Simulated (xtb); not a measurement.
xtb was given this input:
```
$ xtb mol.xyz --gfn 0 --uhf 1 --gbsa thf --json

# file mol.xyz
9

C      0.60085967     1.81351297     0.01556469
C      0.61610420     0.51445077     0.00328056
C     -0.56525911    -0.35580246    -0.00191456
C     -0.48769899    -1.67890196    -0.01458395
H     -0.11254112     2.60487760     0.02484085
H      1.56076214    -0.02055891    -0.00416798
H     -1.52208225     0.14758648     0.00526689
H      0.45913300    -2.19376719    -0.02184815
H     -1.36930637    -2.29769393    -0.01817201
```

Question: Give the partial charges in atom order at the level GFN0-xTB with GBSA(thf) (xtb 6.7.1).

Answer: C1 -0.42, C2 0.03, C3 -0.04, C4 -0.48, H5 0.24, H6 0.11, H7 0.12, H8 0.22, H9 0.23

Question: What total energy does GFN0-xTB with GBSA(thf) give?

Answer: -11.1066 Eh
